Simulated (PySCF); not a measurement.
**Calculated properties of Mo(NHMe2)(CO)5, `C[NH](C)->[Mo](<-[C-]#[O+])(<-[C-]#[O+])(<-[C-]#[O+])(<-[C-]#[O+])<-[C-]#[O+]`**

Mo(NHMe2)(CO)5, C₇H₇MoNO₅ (singlet state).
Bonds: Mo1–N2, Mo1–C12, Mo1–C14, Mo1–C16, Mo1–C18, Mo1–C20, N2–C3, N2–C4, C12–O13, C14–O15, C16–O17, C18–O19, C20–O21. Hydrogens: H5 on N2; H6, H7, H8 on C3; H9, H10, H11 on C4.

From PBE0-D3(BJ)/def2-SVP geometry optimisation, gas phase, def2 core potentials past Kr (PySCF):

| Property | Result |
| --- | --- |
| Point group | Cs |
| Rotational constants A, B, C | 0.562, 0.511, 0.487 GHz |

**CAM-B3LYP/def2-SVPD ground state and vertical TDDFT (core frozen in the response) (PySCF)**

| Item | Value |
| --- | --- |
| Dipole moment | 6.37 D |
| HOMO energy | -7.40 eV |
| LUMO energy | -0.92 eV |
| HOMO–LUMO gap | 6.48 eV |
| Lowest singlet excitation | 3.20 eV (387 nm, f = 0.018) |
| Strongest line among the 10 lowest singlet transitions | S1 at 3.20 eV (387 nm, f = 0.018) |
| Lowest triplet excitation (Tamm–Dancoff) | 2.75 eV |
| Static isotropic polarisability | 158.4 au |

PBE0/pcSseg-1 (def2-TZVP on Mo) ground state and GIAO shieldings (PySCF):

| Property | Result |
| --- | --- |
| Lowest Mulliken atomic charge | -0.64 e on N2 |
| Highest Mulliken atomic charge | +0.35 e on C12 |
| 13C chemical shifts (computed TMS as zero) by class | 225.3 (C12), 216.2 (C14/C16/C18/C20), 49.5 (C3/C4) ppm |
| 1H chemical shifts (computed TMS as zero) by class | 2.48 (H6/H7/H8/H9/H10/H11), 1.67 (H5) ppm |
| Mayer bond orders between heavy atoms | Mo1–N2 0.25, Mo1–C12 1.15, Mo1–C14 0.92, Mo1–C16 0.92, Mo1–C18 0.92, Mo1–C20 0.91, N2–C3 0.95, N2–C4 0.95, C12–O13 2.17, C14–O15 2.20, C16–O17 2.21, C18–O19 2.20, C20–O21 2.21 |

Monoisotopic mass from the formula: 282.9378 u.

The vertical singlet–triplet gap S1 − T1 is 0.45 eV (TDDFT singlet less Tamm–Dancoff triplet). The rotational constants make it an asymmetric top with κ = (2B − A − C)/(A − C) = -0.4, nearer the prolate limit (−1). In wavenumbers S1 is 25800 cm⁻¹ (1 eV = 8065.54 cm⁻¹). The principal polarisabilities are 145.1, 162.7 and 167.4 au; their mean is the isotropic value.

Geometry: PBE0-D3(BJ)/def2-SVP; no solvent or vibrations. Atoms past krypton carry effective core potentials; spin–orbit coupling is left out. Atoms bound to Mo lack the heavy atom's spin–orbit term in their shielding, so their NMR values are less reliable. NMR classes are plain means over equivalent atoms (diastereotopic ones count apart unless rotation or inversion swaps them), as if these changed places fast; in this geometry the members of some classes differ.

Wall time of the runs with 21 atoms in the input: PBE0/pcSseg-1 Mo:def2-TZVP NMR shielding, 61 s; TDDFT CAM-B3LYP/def2-SVPD, 1.9 min; PBE0-D3(BJ)/def2-SVP geometry optimisation, 3.2 min. They ran on 2 threads of Intel Xeon 6975P-C. The times give a sense of scale, and aren't a controlled comparison. The hosts were shared with other jobs.
